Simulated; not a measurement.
Reaction (ligand exchange at the Si–O bond): `CO[SiH](O)O[SiH2]O` + NH₃ → `CO[SiH](N)O` + `O[SiH2]O`

Computed with an electronic-structure code on PBE0-D4/def2-TZVP structures; ΔE is electronic, products minus reactants. CBS: MP2 limit from def2 TZ/QZ plus the TZ coupled-cluster correction, frozen cores. This one scheme is used for every species. Functionals use def2-TZVPP. B3LYP here is the variant with VWN-RPA as its local correlation; programs differ in this. Each species was taken in one conformer, which may not be the lowest.

```tsv
level	ΔE (kcal/mol)
PBE-D4	15.4
B3LYP-D4	17.7
ωB97X-V	16.8
PBE0	15.0
HF/def2-TZVPP	17.7
MP2/def2-TZVPP	17.1
CCSD(T)/def2-TZVPP	17.4
HF/def2-QZVPP	18.0
```

Task: What does CCSD(T)/CBS give? (Best estimate.)

Result: Computed: +17.4 kcal/mol. The listed levels differ from it by -2.0, 0.3, -0.6, -2.4, 0.3, -0.3, 0.0, 0.6 kcal/mol.

Largest T1 diagnostic among the species: 0.012.

From PBE to PBE0 (25 % exact exchange), in def2-TZVPP and without D4, ΔE moves by +0.9 kcal/mol. The D4 term adds +2.0 kcal/mol with B3LYP and +1.2 kcal/mol with PBE0; it sums over pairs of atoms, weighted by their polarisabilities, and B3LYP, whose exchange is more repulsive, gets the larger term.

CCSD(T)/CBS has its own doubt, a few kJ/mol and more with outer-core shells, so smaller differences from it don't rank the levels.

Wall times of runs on species here (4 to 15 atoms): PBE0-D4/def2-TZVPP single point (4 runs), 0.46 to 3 s each on 2 to 4 threads, plus one NVIDIA H100 GPU for one of the runs; PBE0-D4/def2-TZVP vibrational analysis (3 runs), 7.5 s to 2.9 min each on 2 to 4 threads. They ran on AMD EPYC 7R13 or Arm Neoverse V1. The hosts and some GPUs were shared with other jobs. The program was a development build.
